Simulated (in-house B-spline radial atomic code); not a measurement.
How numerical settings move a run on Fl+, [Rn] 5f14 6d10 7s2 7p1. Computed with an all-electron radial atomic-structure program (B-spline basis): Dirac-Kohn-Sham PBE, spherical fractional occupations, Fermi nucleus of rms radius 6.10357 fm.

Command:
```bash
python run_scf.py task.json out
```
Settings of the sound reference run:
```
Z                114
electrons        113
configuration    [Rn] 5f14 6d10 7s2 7p1
hamiltonian      dirac
method           pbe,pbe
spin_polarised   False
nucleus          fermi
rms_radius       6.103573
mass_number      290
atomic_mass      290.1919
speed_of_light   137.036
knot_spacing     0.22
spline_order     8
gauss_points     12
box_radius       35.29
max_iterations   70
damping          0.5
damped_steps     3
diis_vectors     10
tolerance        1e-08
start            Thomas-Fermi
```

Time taken, with all properties: 2 s on 1 thread of Arm Neoverse V1, on a shared host.

It converges in 10 iterations to -49745.799029 hartree, with 7p3/2 at -8.31356 eV. The other runs change the listed settings, some to values that make no sense; their results aren't properties of the atom or ion. Radii are in bohr (the nuclear one in fm), a minus after a letter asks for a j subshell, and «unchanged» means within 1e-8 hartree. The run stops when the residual is below 10 × tolerance × max(1, Z/10), or a noise floor if that is larger, and the energy moves by less than 1e-8 × √|E| hartree; so very loose and very tight tolerances often act alike.

```tsv
changed settings	outcome
box_radius = 7.06	converged in 10 iterations, energy +5.72e-03 hartree from the reference, 7p3/2 level +3.5e-01 eV (the program warns: 7p3/2 reaches the box edge; 6d3/2 reaches the box edge)
first_knot = 0.000877	converged in 10 iterations, energy -2.21e+01 hartree from the reference, 7p3/2 level +3.1e-03 eV
first_knot = 0.0263	converged in 10 iterations, energy +1.11e+03 hartree from the reference, 7p3/2 level +1.4e-01 eV
electrons = 119, configuration = [Rn] 5f14 6d10 7s2 7p7, max_iterations = 75	stopped with error: shell 7p holds at most 6 electrons
box_radius = 1.41	converged in 9 iterations, energy +1.19e+02 hartree from the reference, 7p3/2 level +5.9e+02 eV (the program warns: 7p3/2 has a positive eigenvalue: unbound, held by the box; 6s1/2 has a positive eigenvalue: unbound, held by the box)
gauss_points = 4	converged in 10 iterations, energy +6.36e-04 hartree from the reference
gauss_points = 16	converged in 10 iterations, energy unchanged
knot_spacing = 2, box_radius = 70.58, max_iterations = 100, damped_steps = 0	converged in 7 iterations, energy +1.31e+04 hartree from the reference, 7p3/2 level -7.1e+00 eV
box_radius = 17.64	converged in 10 iterations, energy unchanged, 7p3/2 level +7.6e-07 eV
first_knot = 8.77e-05	converged in 10 iterations, energy -2.86e-04 hartree from the reference, 7p3/2 level -9.2e-07 eV
box_radius = 2.12	converged in 9 iterations, energy +1.57e+01 hartree from the reference, 7p3/2 level +1.4e+02 eV (the program warns: 7p3/2 has a positive eigenvalue: unbound, held by the box; 6d3/2 has a positive eigenvalue: unbound, held by the box)
first_knot = 0.00877	converged in 10 iterations, energy +1.40e+02 hartree from the reference, 7p3/2 level +6.6e-03 eV
electrons = 114, configuration = [Rn] 5f14 6d10 7s2 7p1 8p-1, max_iterations = 50	converged in 11 iterations to -49745.8831 hartree, a different physical problem (warning: 8p1/2 reaches the box edge)
box_radius = 3.53	converged in 10 iterations, energy +7.99e-01 hartree from the reference, 7p3/2 level +1.6e+01 eV (the program warns: 7p3/2 has a positive eigenvalue: unbound, held by the box; 6s1/2 reaches the box edge)
first_knot = 0.00263	converged in 10 iterations, energy +1.42e+01 hartree from the reference, 7p3/2 level -7.5e-04 eV
gauss_points = 6	converged in 10 iterations, energy +1.85e-06 hartree from the reference
first_knot = 8.77e-07	converged in 10 iterations, energy +1.22e-05 hartree from the reference, 7p3/2 level -3.7e-07 eV
```

What happens with knot_spacing = 2, max_iterations = 2?

Not converged after 2 iterations, last residual 4.1e+00, last energy +1.31e+04 hartree from the reference.

What happens with max_iterations = 3, damping = 0, damped_steps = 1?

Not converged after 3 iterations, last residual 2.3e-01, last energy +6.08e-01 hartree from the reference.

What happens with first_knot = 8.77e-06?

Converged in 10 iterations, energy +1.08e-05 hartree from the reference, 7p3/2 level +3.6e-07 eV.

What happens with box_radius = 5.29?

Converged in 10 iterations, energy +5.12e-02 hartree from the reference, 7p3/2 level +2.1e+00 eV (the program warns: 7p3/2 reaches the box edge; 6p3/2 reaches the box edge).
